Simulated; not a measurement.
Calculated with a radial shooting solver on a logarithmic mesh with Libxc functionals: non-relativistic Kohn-Sham, LDA (Slater exchange, VWN5 correlation), spin-polarised, spherical densities, point nucleus; open shells are filled with parallel spins first (spin-orbit coupling, left out, can overturn this in heavy ions). Response by self-consistent Sternheimer equations with the Hartree and adiabatic LDA kernel. For heavy and open-shell atoms this level of theory can miss by tens of per cent. Rank Cd, No3+, As+, Xe+, Yb, Pr, Pt, Tm3+, Si (NIST ground configurations) by static dipole polarisability, largest first.

Answer. Pr 235.0, Yb 167.1, Pt 56.30, Cd 52.78, Si 41.81, Xe+ 18.56, As+ 16.72, No3+ 6.230, Tm3+ 4.753 bohr^3.

Time and hardware: 9 timed runs behind this took 1 to 4.6 s of wall time each (median 3 s), on one thread (processor not recorded).
